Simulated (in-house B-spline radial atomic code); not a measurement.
Ionisation energies along the 42-electron series, configuration 1s2 2s2 2p6 3s2 3p6 3d10 4s2 4p6 4d3/2(4) 4d5/2(2), as differences of self-consistent energies. Dirac energy differences include first-order Breit, QED and recoil terms. NIST's values go from ground level to ground level; the uncertainty of those that are theory runs from under 0.1 % in few-electron ions to several per cent in heavy many-electron ones. Computed with an all-electron radial atomic-structure program (B-spline basis): Dirac-Hartree-Fock, jj configuration that fills j = l - 1/2 first, finite nuclei.

A number in brackets counts the electrons of a j subshell.

```tsv
ion	configuration after	ionisation energy (eV)	IE/(q+1)² (eV)	-ε less Coulomb ΔSCF (eV)	Breit and QED recoil part (eV)	tabulated value (eV)	tabulated kind	computed minus tabulated (eV)
Au37+	[Kr] 4d3/2(4) 4d5/2(1)	1699.9	1.1772	1.2567	-0.67717	1702	tabulated theory	-2.1
Hg38+	[Kr] 4d3/2(4) 4d5/2(1)	?	?	?	?	?	tabulated theory	?
Tl39+	[Kr] 4d3/2(4) 4d5/2(1)	?	?	?	?	?	tabulated theory	?
Pb40+	[Kr] 4d3/2(4) 4d5/2(1)	1942.7	1.1557	1.2636	-0.846	1945	tabulated theory	-2.3
Bi41+	[Kr] 4d3/2(4) 4d5/2(1)	2027.1	1.1492	1.2658	-0.90748	2029	tabulated theory	-1.9
Po42+	[Kr] 4d3/2(4) 4d5/2(1)	2113.2	1.1429	1.2679	-0.97166	2115	tabulated theory	-1.8
At43+	[Kr] 4d3/2(4) 4d5/2(1)	2201.1	1.1369	1.2699	-1.0386	2203	tabulated theory	-1.9
Rn44+	[Kr] 4d3/2(4) 4d5/2(1)	2290.7	1.1312	1.2719	-1.1082	2293	tabulated theory	-2.3
Fr45+	[Kr] 4d3/2(4) 4d5/2(1)	2382.0	1.1257	1.2738	-1.1808	2384	tabulated theory	-2.0
```

Question: Fill in the row of Hg38+.

Answer: ionisation energy (eV): 1779.1; IE/(q+1)² (eV): 1.1697; -ε less Coulomb ΔSCF (eV): 1.2591; Breit and QED recoil part (eV): -0.7309; tabulated value (eV): 1780; computed minus tabulated (eV): -0.9.

Question: Fill in the row of Tl39+.

Answer: ionisation energy (eV): 1860.1; IE/(q+1)² (eV): 1.1626; -ε less Coulomb ΔSCF (eV): 1.2614; Breit and QED recoil part (eV): -0.78716; tabulated value (eV): 1862; computed minus tabulated (eV): -1.9.

Cost: 18 timed runs behind this took 0.36 to 1.2 s of wall time each (median 0.57 s), on one thread (processor not recorded).
